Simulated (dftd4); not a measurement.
C₂H₆O₂, charge +1, doublet, geometry from GFN2-xTB (a state made from the parent by changing its charge; the spin is typed, not shown lowest); dftd4 4.2.0 with D4 for pbe0.

The dftd4 input:
```
$ dftd4 mol.xyz --func pbe0 --charge 1 --json dftd4.json --noedisp --grad

# file mol.xyz
10

O      1.25431515    -0.28807363     0.47898233
C      0.64901850     0.65692133    -0.31971060
C     -0.83732322     0.33299899    -0.41881992
O     -1.23504199    -0.76109848     0.26406074
H      2.20557599    -0.14585560     0.58824908
H      0.79090590     1.68297447     0.07548486
H      1.10066030     0.69215706    -1.33157751
H     -1.46545157     1.19793153    -0.09913407
H     -1.16124329     0.22485462    -1.48100312
H     -0.49480433    -1.19820709     0.73481933
```

The log (banner, timings and long lists left out):

```
                    ____  _____ _____     ____  _  _
      -------------|  _ \|  ___|_   _|---|  _ \| || |------------
     |             | | | | |_    | | ___ | | | | || |_           |
     |             | |_| |  _|   | ||___|| |_| |__   _|          |
     |             |____/|_|     |_|     |____/   |_|            |
     |             ===================================           |
     |            E. Caldeweyher, S. Ehlert & S. Grimme          |
     |          Mulliken Center for Theoretical Chemistry        |
     |                    University of Bonn                     |
      -----------------------------------------------------------

Rational (Becke-Johnson) damping: pbe0-D4-ATM
---------------------
  s6         1.0000
  s8         1.2007
  s9         1.0000
  a1         0.4009
  a2         5.0293
 alp        16.0000
--------------------

Dispersion energy:      -3.2970578413880E-03 Eh

Gradient norm:           1.6320473278376E-04 Eh/a0
--------------------------------------------------
     #    Z           dE/dx      dE/dy      dE/dz
--------------------------------------------------
     1    8 O     6.936E-05 -2.093E-05  3.000E-05
     2    6 C     2.114E-05  3.437E-05 -1.955E-05
     3    6 C    -3.294E-05  2.303E-05 -2.347E-05
     4    8 O    -8.643E-05 -5.204E-05  1.762E-05
     5    1 H     4.914E-05  2.128E-06  9.320E-06
     6    1 H     2.022E-05  1.821E-05  6.302E-06
     7    1 H     2.440E-05  4.828E-06 -1.270E-05
     8    1 H    -2.719E-05  3.689E-06  2.396E-06
     9    1 H    -2.406E-05 -6.324E-06 -1.182E-05
    10    1 H    -1.364E-05 -6.970E-06  1.904E-06
--------------------------------------------------

Virial:
--------------------------------------------------
      component           x          y          z
--------------------------------------------------
          x       8.708E-04  1.339E-04  8.253E-05
          y       1.339E-04  2.285E-04 -8.376E-05
          z       8.253E-05 -8.376E-05  1.448E-04
--------------------------------------------------

[Info] Dispersion results written to 'dftd4.txt'
[Info] JSON dump of results written to 'dftd4.json'
```
